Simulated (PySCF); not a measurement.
C$_{3}$H$_{2}$F$_{3}$O (SMILES [CH]=C(O)C(F)(F)F), doublet, geometry from GFN2-xTB.

PySCF was given this input:
```python
from pyscf import gto, scf, dft

mol = gto.M(
    atom='''
C     0.96836687    1.62484491   -0.76052423
C     0.85766857    0.43496320   -0.25919614
O     1.82716753   -0.46773471    0.02554734
C    -0.51107517   -0.17397694    0.11856043
F    -0.74535784   -1.30283470   -0.55302044
F    -0.57500516   -0.45977264    1.42058678
F    -1.51929941    0.66170885   -0.15116973
H     0.35637924    2.44302295   -1.04286976
H     2.69348056   -0.10804615   -0.20211870
''',
    basis='cc-pvdz',
    spin=1,
    verbose=4,
)

mf = dft.UKS(mol)
mf.xc = 'r2scan'
mf.grids.atom_grid = (99, 590)
mf.grids.prune = None
mf.kernel()
```

Question: What does this run give for the Mulliken (on the basis functions themselves) charges in atom order, <S^2>, nuclear repulsion energy, dipole moment, total energy?

Answer: 
The Mulliken (on the basis functions themselves) charges in atom order is C1 -0.12, C2 0.00, O3 -0.18, C4 0.55, F5 -0.16, F6 -0.16, F7 -0.16, H8 0.06, H9 0.17 and the <S^2> is 0.764. The nuclear repulsion energy is 323.3436 Eh and the dipole moment is 2.41 D. The total energy is -489.9799 Eh.

These values belong to the state on which the SCF converged, which isn't shown to be the lowest.
